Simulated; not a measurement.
Er, 68 electrons, occupied as [Kr] 4d10 4f12 5s1.75 5p6 6s2 7s0.25 (fractional occupations, a model configuration).

Calculated with a radial shooting solver on a logarithmic mesh with Libxc functionals: non-relativistic Kohn-Sham, PBE, spin-polarised, spherical densities, point nucleus; open shells are filled with parallel spins first (spin-orbit coupling, left out, can overturn this in heavy ions); relativity is left out, which matters for an element this heavy.

Energy parts (hartree):
| part | energy |
|---|---|
| total | -12501.3486 |
| kinetic | 12497.7967 |
| electron-nucleus | -29732.7895 |
| Hartree | 4999.3900 |
| exchange-correlation | -265.7458 |

Orbitals (lengths in bohr, moments of r in powers of bohr; r(max) is where P^2 peaks):
orbital  occ.  eigenvalue (hartree)    <1/r>   r(max)      <r>
1s up       1             -1963.502    67.46  0.01479  0.02229
1s down     1             -1963.501    67.46  0.01479  0.02229
2s up       1             -316.6073    15.74  0.08081  0.09460
2s down     1             -316.6055    15.74  0.08081  0.09460
2p up       3             -302.1962    15.77  0.06283  0.08014
2p down     3             -302.1948    15.77  0.06283  0.08014
3s up       1             -70.46990    5.987   0.2237   0.2425
3s down     1             -70.43013    5.989   0.2237   0.2424
3p up       3             -63.94347    5.932   0.2114   0.2323
3p down     3             -63.90733    5.934   0.2113   0.2322
3d up       5             -51.78285    5.841   0.1679   0.2050
3d down     5             -51.75692    5.843   0.1678   0.2050
4s up       1             -13.58217    2.558   0.5079   0.5458
4s down     1             -13.51507    2.557   0.5079   0.5459
4p up       3             -10.96290    2.463   0.5113   0.5571
4p down     3             -10.89600    2.462   0.5113   0.5572
4d up       5              -6.25376    2.254   0.5137   0.5857
4d down     5              -6.18708    2.253   0.5138   0.5861
5s up       1              -1.71186   0.9661    1.202    1.353
5s down  0.75              -1.67781   0.9600    1.206    1.360
5p up       3              -1.02223   0.8464    1.317    1.532
5p down     3              -0.99496   0.8389    1.324    1.545
4f up       7              -0.38785    1.709   0.5005   0.7743
4f down     5              -0.32636    1.696   0.5014   0.7864
6s up       1              -0.16508   0.3043    3.521    4.095
6s down     1              -0.16220   0.3028    3.548    4.110
7s up    0.25              -0.02433  0.09403    11.71    12.94

The highest occupied level is 7s up at -0.662 eV. The electron density at the nucleus is 2.244e+05 e/bohr^3. Spin moment in Bohr magnetons: 2.5. The density falls to 0.001 e/bohr^3 at r = 5.16 bohr. Summed over all electrons, <r^2> = 122.3 bohr^2, which gives a Langevin (diamagnetic) susceptibility term of -96.8 x 10^-6 cm^3/mol.

The calculation behind this needed 2.7 s of wall time on one thread (processor not recorded).
